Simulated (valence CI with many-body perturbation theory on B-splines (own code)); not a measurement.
# Energy levels of Sg LXV

Method: relativistic CI+MBPT: six valence electrons over a frozen Dirac-Fock core [Kr], a basis of 7 s, 7 p, 8 d, 6 f, 4 g, 1 h functions for each j, with the one-electron correlation potential Σ1 (screened to all orders), the two-electron term Σ2, the three-electron term Σ3, Breit, model QED; selected single and double excitations, second order for the rest, scaled by the run's own slope (own B-spline code, finite nucleus).

The last digits are not significant, and no measured levels were compared; by estimate large intervals hold to a few tenths of a per cent, small ones and those within an open d or f shell to about a per cent. Among the levels kept, up to 610 cm⁻¹ of a level comes from second order outside the variational space, and about a tenth of that is noise between levels of different J, which matters for small intervals. The list stops below the first excitations out of the core. Only levels of the ground parity were solved; by the run's estimate the other parity begins above the list, which can be wrong where configurations are misplaced.

Levels 1 to 18 of 18, with energies above the lowest level, (4d3/2^4 4d5/2^2) J=4. "Leading %" is the weight of the configuration and term that name the level; weights of strongly mixed levels are sums over their largest components and can fall short, so below about 35 % the name and the second component can differ from the true leading terms, or belong to a minority configuration. In the jj column 3d3/2^4 stands for four electrons in 3d with j = 3/2. Lifetimes count E1, E2, E3, M1 and M2 decay at the calculated energies, and are blank where another channel may lead or the interval is too uncertain; long ones can be off by a factor of two.

```csv
No.,Configuration,Term,J,E (cm⁻¹),Leading %,Lifetime,g,Leading jj
1,4d⁶,³F,4,0,43,,1.207,4d3/2^4 4d5/2^2 (99 %)
2,4d⁶,³P,2,41009,35,71.2 s,1.218,4d3/2^4 4d5/2^2 (99 %)
3,4d⁶,³P,0,146480,59,162 ms,,4d3/2^4 4d5/2^2 (98 %)
4,4d⁶,⁵D,3,909360,52,54.4 ns,1.302,4d3/2^3 4d5/2^3 (99 %)
5,4d⁶,⁵D,4,911440,47,62.9 ns,1.187,4d3/2^3 4d5/2^3 (99 %)
6,4d⁶,⁵D,1,935250,39,46.4 ns,1.198,4d3/2^3 4d5/2^3 (99 %)
7,4d⁶,³G,5,955000,63,287 ns,1.128,4d3/2^3 4d5/2^3 (100 %)
8,4d⁶,³H,6,957970,62,303 μs,1.093,4d3/2^3 4d5/2^3 (100 %)
9,4d⁶,³F,2,990770,46,101 ns,1.010,4d3/2^3 4d5/2^3 (99 %)
10,4d⁶,³D,3,1000200,34,179 ns,1.069,4d3/2^3 4d5/2^3 (99 %)
11,4d⁶,³P,0,1038300,52,,,4d3/2^3 4d5/2^3 (98 %)
12,4d⁶,³P,1,1072100,75,128 ns,1.294,4d3/2^3 4d5/2^3 (99 %)
13,4d⁶,¹G,4,1075300,50,4.38 μs,1.050,4d3/2^3 4d5/2^3 (99 %)
14,4d⁶,³F,3,1079600,58,283 ns,1.054,4d3/2^3 4d5/2^3 (99 %)
15,4d⁶,¹D,2,1081900,31,859 ns,1.117,4d3/2^3 4d5/2^3 (98 %)
16,4d⁶,⁵D,2,1846500,66,27.7 ns,1.412,4d3/2^2 4d5/2^4 (99 %)
17,4d⁶,⁵D,0,1858800,67,24.6 ns,,4d3/2^2 4d5/2^4 (99 %)
18,4d⁶,³H,4,1877300,42,36.4 ns,1.108,4d3/2^2 4d5/2^4 (99 %)
```

The ionisation energy to 4d⁵ ²D5/2 of the next ion comes out as 4451.6 eV (NIST: 4450 ± 24 eV (theoretical)). All 18 levels together are meant to be complete up to 1885100 cm⁻¹.

Run time: the calculation behind this took 16 min of wall time on one thread of Intel Xeon at 2.3 GHz. The host was shared with other jobs.
